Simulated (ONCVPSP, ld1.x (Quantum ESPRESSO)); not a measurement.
Hardness and transferability of assorted potentials

Generated with ld1.x 7.5 (TM, RRKJ, ultrasoft, PAW), atompaw 4.2 or ONCVPSP 4.0.1. The cutoff is in Ry: for ld1.x and atompaw files where the sum of valence levels is converged to 10 mRy in a Bessel basis, for ONCV files where the hardest occupied wave has 1 mHa per electron of residual kinetic energy. The error is the largest all-electron minus pseudo excitation energy over each file’s own test configurations (ionisations up to +4, promotions, holes and added fractions of an electron), all of which were solved. The labels leave out finer settings (local radius, basis sizes, second energies), which also bear on the numbers. Spin-polarised tests are not counted. The rows are a selection from randomly drawn settings: files with unsolved tests, undetermined cutoffs or missed reference levels are left out.

A true bound ghost makes a file unfit for plane-wave use even where its test errors are small: the radial tests pick states by their node count and pass the ghost by.

```tsv
element	potential	cutoff (Ry)	largest error (meV)	bound ghosts
Ne	ONCV, Wu-Cohen, scalar-relativistic, rc 0.40/0.75/0.75 (spd), local s, core correction no, reference 2s2 2p6, qcut 16.4/12.4/10.8, projectors 0/1/2	1237	+125	none
Tc	ONCV, PBE, scalar-relativistic, rc 2.90/3.10/1.90 (spd), local smoothed, core correction no, reference 4d5 5s1, qcut 2/3.1/7, projectors 2/2/3	37	+34	none
Tc	ONCV, LDA (Perdew-Wang 92), scalar-relativistic, rc 1.85/2.20/1.85 (spd), local d, core correction no, reference 4s2 4p6 4d5 5s1.5 5p0.5, qcut 7.4/5.4/7.7, projectors 3/3/0	41	-5.3	none
Rh	ONCV, LDA (Perdew-Wang 92), scalar-relativistic, rc 2.55/1.05/1.60 (spd), local smoothed, core correction no, reference 4p6 4d8 5s1, qcut 2.2/8.2/11.9, projectors 2/3/2	129	+16	s, p
Au	ONCV, PBEsol, scalar-relativistic, rc 1.40/1.85/1.40 (spd), local d, core correction yes, reference 5s2 5p6 5d9 6s2, qcut 7.2/7.4/11.3, projectors 2/2/0	45	-20	p
Bi	ONCV, PBEsol, fully relativistic, rc 1.55/1.60/1.10 (spd), local smoothed, core correction yes, reference 5s2 5p6 5d10 6s2 6p1, qcut 5.9/7.6/8.1, projectors 2/2/2	61	+0.6	s
Fr	ONCV, PBEsol, scalar-relativistic, rc 2.90/2.70/2.55 (spd), local d, core correction yes, reference 6s2 6p6 7s1, qcut 4.9/4.8/3.4, projectors 2/2/0	15	-32	none
Np	ONCV, PBEsol, fully relativistic, rc 2.65/2.70/3.20/1.75 (spdf), local smoothed, core correction yes, reference 5f4 6s2 6p6 6d1 7s1, qcut 3.5/5.2/4.6/9.5, projectors 2/2/1/1	71	-4.7	s
```

Problem. Fill in the row for Ce: TM semilocal, LDA (PZ), scalar-relativistic, rc 3.20/2.80/2.40/1.65 (spdf), local s, core correction yes, reference 4f1 5p6 5d1 6s1.5 6p0.

Solution. cutoff 120 Ry, largest error -217 meV, bound ghosts: none.

Problem. Fill in the row for Ne: ONCV, PBE, non-relativistic, rc 0.75/0.80 (sp), local smoothed, core correction no, reference 2s2 2p6, qcut 9.6/9.2, projectors 1/2.

Solution. cutoff 541 Ry, largest error +224 meV, bound ghosts: none.

Timing: 10 timed runs behind this took 2 to 10 s of wall time each (median 5.4 s), on one thread (processor not recorded).
